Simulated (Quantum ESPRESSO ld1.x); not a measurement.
Cf71+, 27 electrons, occupied as [Ar] 3d9.

Calculated with ld1.x of Quantum ESPRESSO 7.5: scalar-relativistic Kohn-Sham, revPBE, spin-unpolarised, spherical densities, point nucleus.

Energy parts (eV):
total: -761407.6
kinetic: 949442.6
electron-nucleus: -1803392.6
Hartree: 101713.4
exchange-correlation: -9171.0

Orbitals (lengths in bohr, moments of r in powers of bohr; <r^-3> diverges for s and p1/2):
| orbital | occ. | eigenvalue (eV) | <r^2> | <r^-3> |
|---|---|---|---|---|
| 1s | 2 | -140884 | 0.0002168 | - |
| 2s | 2 | -30962.6 | 0.003196 | - |
| 2p | 6 | -26002.1 | 0.002965 | 63000 |
| 3s | 2 | -11321.1 | 0.01968 | - |
| 3p | 6 | -9939.46 | 0.02132 | 16680 |
| 3d | 9 | -8938.29 | 0.01748 | 1759 |

The highest occupied level is 3d at -8938.3 eV. Summed over all electrons, <r^2> = 0.3492 bohr^2, which gives a Langevin (diamagnetic) susceptibility term of -0.277 x 10^-6 cm^3/mol.

The run behind this took 1 s of wall time on one thread of Intel Xeon at 2.6 GHz. The host was shared with other jobs.
